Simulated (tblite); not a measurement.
C₆H₆P (charge -1).
Numbering: `[CH2:1]=[CH:2][c:3]1[cH:4][cH:5][cH:6][p-:7]1` (hydrogens: H8, H9 on C1; H10 on C2; H11 on C4; H12 on C5; H13 on C6)

Geometry (GFN2-xTB, Å), atoms numbered from 1 in this order:
```
atom  x, y, z in Å
C1    -2.4160    0.4106   -1.0040
C2    -1.4947   -0.3854   -0.4546
C3    -0.1686   -0.0234   -0.0575
C4     0.7261   -0.9342    0.5117
C5     1.9575   -0.3777    0.8229
C6     2.0283    0.9672    0.4981
P7     0.5649    1.5826   -0.2048
H8    -2.1979    1.4487   -1.1939
H9    -3.4008    0.0571   -1.2766
H10   -1.7514   -1.4314   -0.2767
H11    0.4688   -1.9738    0.6876
H12    2.7787   -0.9283    1.2709
H13    2.9006    1.5885    0.6593
```

Computed with GFN2-xTB (tblite): harmonic, unscaled wavenumbers at the GFN2-xTB geometry, gas phase. The method is semi-empirical: single wavenumbers can be off by several per cent or more. One conformer, not necessarily the lowest.

Harmonic wavenumbers (cm⁻¹): 100.2, 182.9, 216.8, 405.0, 432.1, 515.8, 536.1, 654.7, 703.3, 722.4, 740.7, 763.2, 779.4, 805.5, 891.9, 987.6, 994.7, 1091.4, 1102.5, 1209.0, 1248.3, 1296.9, 1342.0, 1409.2, 1438.1, 1471.3, 1646.9, 2931.6, 2972.6, 2990.8, 3012.8, 3040.8, 3101.5.

A = 4869, B = 1869, C = 1350 MHz; mass 109.021 u (most abundant isotopes); point group Cs, symmetry number 1.

Question: What is the zero-point energy?

Answer: Half the sum of the wavenumbers: 20869 cm⁻¹ = 249.65 kJ/mol.

Question: Entropy at 400 K, 1 bar (ideal gas, RRHO, classical rotation)?

Answer: Translation 173.48, rotation 119.40, vibration 83.33: S = 376.2 J/(mol K).

Question: And Cp and H(400 K) − H(0)?

Answer: Cp = 144.38 J/(mol K), of which vibrations give 111.12 (their classical limit is 33 R = 274.4); H(400 K) − H(0) = 33.05 kJ/mol without the zero-point energy, 19.74 from vibrations.

Question: What must be added to the electronic energy to get the Gibbs energy at 400 K and 1 bar?

Answer: ZPE + [H(400 K) − H(0)] − T·S = 249.65 + 33.05 − 150.48 = 132.22 kJ/mol.

Question: Blend soft modes into free rotors: weight 1/[1 + (100 cm⁻¹/ν̃)⁴] for the oscillator and the rest for a rotor with moment μB/(μ + B), μ = h/(8π²ν), B = 10⁻⁴⁴ kg m². What vibrational entropy results?

Answer: 81.38 J/(mol K) in place of 83.33, which changes −T·S at 400 K by +0.78 kJ/mol.

Question: How do the functions run with temperature in this model?

Answer: 
| T (K) | S (J/(mol K)) | Cp (J/(mol K)) | H − H(0) (kJ/mol) | G − H(0) (kJ/mol) | ln q(vib) |
| --- | --- | --- | --- | --- | --- |
| 100 | 257.0 | 51.2 | 4.02 | -21.68 | 0.40 |
| 200 | 300.6 | 79.5 | 10.46 | -49.65 | 1.40 |
| 300 | 339.2 | 113.5 | 20.11 | -81.65 | 2.66 |
| 500 | 411.2 | 169.5 | 48.79 | -156.82 | 5.61 |
| 800 | 502.8 | 218.7 | 107.79 | -294.42 | 10.27 |
| 1000 | 553.9 | 238.9 | 153.67 | -400.20 | 13.24 |

q(vib) and H(0) count from the zero-point level.

Hindered rotation and anharmonicity are outside this model. Other conformers, if any are populated, would add a mixing term that is left out.

The GFN2-xTB harmonic vibrations run behind this (13 atoms in its input) needed 0.32 s of wall time on one thread of Intel Xeon Platinum 8488C. The host was shared with other jobs.
